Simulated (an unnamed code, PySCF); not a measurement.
This PySCF input computes a SVWN5/def2-TZVPD energy:

```python
from pyscf import gto, scf, dft

mol = gto.M(
    atom='''
    B     0.65371031   -0.02164797   -0.12540533
    F     1.43477377   -0.38896058   -1.08360252
    F     0.96515006    0.47621150    1.02159189
    O    -0.75478687   -0.19549439   -0.38191664
    C    -1.90707606    0.13962701    0.54775322
    H    -1.44215329    0.54807012    1.43719505
    H    -2.51281396    0.86959562    0.02207254
    H    -2.42024379   -0.79656762    0.73834835
    H    -1.01190361   -0.57192356   -1.24367969
    ''',
    basis='def2-tzvpd',
    charge=1,
    spin=0,
    verbose=4,
)

mf = dft.RKS(mol, xc='svwn').density_fit(auxbasis='def2-universal-jkfit')
mf.grids.level = 3
mf.conv_tol = 1e-9
mf.max_cycle = 100
mf.max_memory = 1500
mf.kernel()
if not mf.converged:
    mf = mf.newton()
    mf.kernel(mf.make_rdm1())
mf.analyze()
```

**Question.** Write an input for the same energy in the unnamed code and say what it gives.

**Answer.** 
Unnamed-code input:
```yaml
crystal:
  periodic: [false, false, false]
  atoms:
    - {symbol: B, position_ang: [0.65371031, -0.02164797, -0.12540533]}
    - {symbol: F, position_ang: [1.43477377, -0.38896058, -1.08360252]}
    - {symbol: F, position_ang: [0.96515006, 0.47621150, 1.02159189]}
    - {symbol: O, position_ang: [-0.75478687, -0.19549439, -0.38191664]}
    - {symbol: C, position_ang: [-1.90707606, 0.13962701, 0.54775322]}
    - {symbol: H, position_ang: [-1.44215329, 0.54807012, 1.43719505]}
    - {symbol: H, position_ang: [-2.51281396, 0.86959562, 0.02207254]}
    - {symbol: H, position_ang: [-2.42024379, -0.79656762, 0.73834835]}
    - {symbol: H, position_ang: [-1.01190361, -0.57192356, -1.24367969]}
basis:
  gaussian:
    orbitals: def2-TZVPD
hamiltonian:
  xc: {name: SVWN5}
total_charge: 1
output: {forces: true}
```
It gives -337.81232 Eh, and PySCF -337.81242 Eh, a difference of 0.10 mEh, from the treatment of integrals and grids.

It need not be the lowest isomer of its formula.
